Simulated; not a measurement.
Input (PBE0/6-31G*):

Input:
```yaml
crystal:
  periodic: [false, false, false]
  atoms:
    - {symbol: Si, position_ang: [-0.78938602, -0.50066100, -0.22796937]}
    - {symbol: F, position_ang: [-1.35647211, 1.07059577, -0.03395861]}
    - {symbol: Cl, position_ang: [1.42786254, -0.09936464, 0.13243349]}
    - {symbol: H, position_ang: [-1.01400973, -0.93690902, 1.24582922]}
basis:
  gaussian:
    orbitals: 6-31G*
hamiltonian:
  xc: {name: PBE0}
total_charge: -1
```

Output:

```
Functional definition: PBE0
integrals: 0.01 GiB planned
488 factors; integrals over basis functions are off by at most 8.6e-4 eV
mean field: 0.14 GiB planned
mean field evaluation 1: about -23124.6529 eV, gradient 1.8e1 eV
mean field evaluation 2: about -23124.4906 eV, gradient 2.4e1 eV
mean field evaluation 4: about -23125.3936 eV, gradient 6.9e-1 eV
mean field evaluation 8: about -23125.4621 eV, gradient 7.1e-2 eV
mean field evaluation 16: about -23125.4621 eV, gradient 1.0e-5 eV
mean field -23125.46209992 eV, -849.8450571709 hartree, gradient 1.0e-5 eV, S^2 0.000000; 0 other end points of the search recorded, 0 dependent functions left out
reference -23125.46212134 eV, -849.8450579580 hartree; 21, 21 occupied and 34, 34 virtual orbitals, 488 factors
Total energy: -23125.46212134 eV, -849.8450579580 hartree
```

It need not be the lowest isomer of its formula. Whether it binds its extra electron was not tested at this geometry.
